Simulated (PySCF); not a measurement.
**A series of derivatives of [SiH3]O[SiH2][SiH3]**

Parent skeleton `[SiH3:1][O:2][SiH2:3][SiH3:4]`; one hydrogen on atom 4 is replaced by X. Hydrogens on one atom are averaged.

Calculated, not measured (PySCF 2.14): coordinates at the PBE0-D3(BJ)/def2-SVP level, shielding tensors at PBE0/pcSseg-1 (GIAO). No solvent model, a single conformation, one averaged value for each set of equivalent atoms, non-relativistic Hamiltonian.

Chemical shifts δ = σref − σ; 29Si (σ = 351.99 ppm) and 1H (σ = 31.27 ppm) vs TMS; H2O for 17O (σ = 334.56 ppm), all at this level.

Parent (X = H): Si1 -35.8, O2 -6.7, Si3 -20.2, Si4 -110.1, H(Si1) 4.95, H(Si3) 5.46, H(Si4) 3.56 ppm. Effects are Δδ = δ(X) − δ(H), positive for deshielding.

Question: Order these by the shift of O2, most shielded first.
A. X = iPr
B. X = COCF3
C. X = nPr

Answer: A (-4.7 ppm), C (-2.0 ppm), B (+4.0 ppm).

Question: Order these by the shift of H(Si4), most shielded first.
A. X = nPr
B. X = iPr
C. X = COCF3

Answer: B (+0.21 ppm), A (+0.44 ppm), C (+0.89 ppm).

Experimental scales use liquid or dissolved standards, which lie at an offset from isolated H2O (liquid H2O: subtract about 36 ppm).

Cost: 4 timed runs behind this (PBE0/pcSseg-1 NMR shielding; inputs of 12 to 21 atoms) took 13 s to 2.5 min of wall time each, on one thread of Intel Xeon at 2.5 GHz (where recorded). Some hosts were shared with other jobs.
